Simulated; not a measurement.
Charge is removed step by step from the 6d up level of neutral seaborgium, starting from [Rn] 5f14 6d(up 4, down 0) 7s2. Level of theory: scalar-relativistic Kohn-Sham, BLYP, spin-polarised, spherical densities, finite nucleus; Fermi nuclear charge, rms radius 5.97 fm (estimated from 0.836 A^(1/3) + 0.57 fm) (a radial shooting solver on a logarithmic mesh with Libxc functionals). At the starting occupation the eigenvalue is -4.097 eV. Estimate the energy to remove one whole electron from this level, the eigenvalue at the end, and how far E(n) bends from a straight line.

Answer. Delta-SCF 8.077 eV; final eigenvalue -12.305 eV; the deviation from the straight line is -1.027 eV at 0.5 electron removed, the largest on the grid computed. Slater's transition state (half an electron removed) gives 8.015 eV. Integrating minus the eigenvalue over the occupation (Janak's theorem) gives 8.077 eV. In this scalar-relativistic scheme the density is built from large components alone, so the theorem holds only approximately. The mean slope of the eigenvalue, de/dn, is 8.21 eV per electron. Ionisation energy of Sg in the NIST Atomic Spectra Database: 7.8 eV (semi-empirical).

Beside tabulated values, note that scalar-relativistic runs lack spin-orbit coupling.

Time and hardware: 5 timed runs behind this took 0.38 to 0.4 s of wall time each (median 0.38 s), on one thread (processor not recorded).
